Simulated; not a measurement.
`C#CCOC(=O)C=C` + `CCO` → `C#COCC` + `C=CC(=O)OC`  (substitution at a C–C bond)

Computed with an electronic-structure code on PBE0-D4/def2-TZVP structures; ΔE is electronic, products minus reactants. CCSD(T)/CBS is the MP2 limit (def2-TZVPP, def2-QZVPP) plus CCSD(T) − MP2 in def2-TZVPP, frozen cores. DFT in def2-TZVPP. B3LYP here is the variant with VWN-RPA as its local correlation; programs differ in this. Each species was taken in one conformer, which may not be the lowest.

Task: Is it downhill or uphill in electronic energy at CCSD(T)/CBS, and by how much? (Best estimate.)

Result: The calculation gave: Uphill: ΔE = +0.55 eV.

Task: What do these levels give: PBE-D4, ωB97X-V, r2SCAN, PBE0, B3LYP, SCS-MP2/def2-QZVPP? (An estimate is asked.)

Result: the program gave: PBE-D4 0.41, ωB97X-V 0.44, r2SCAN 0.42, PBE0 0.43, B3LYP 0.42, SCS-MP2/def2-QZVPP 0.55 eV.

Largest T1 diagnostic among the species: 0.015.

In def2-TZVPP, CCSD(T) changes the Hartree–Fock value by +0.09 eV (the triples alone add −0.00 eV) and MP2 changes it by +0.11 eV.

Wall times of runs on species here: PBE0-D4/def2-TZVP vibrational analysis (2 runs), 63 s to 2.8 min each. They ran on 2 to 4 threads of Arm Neoverse V2 (where recorded). Some shared hosts; development build.
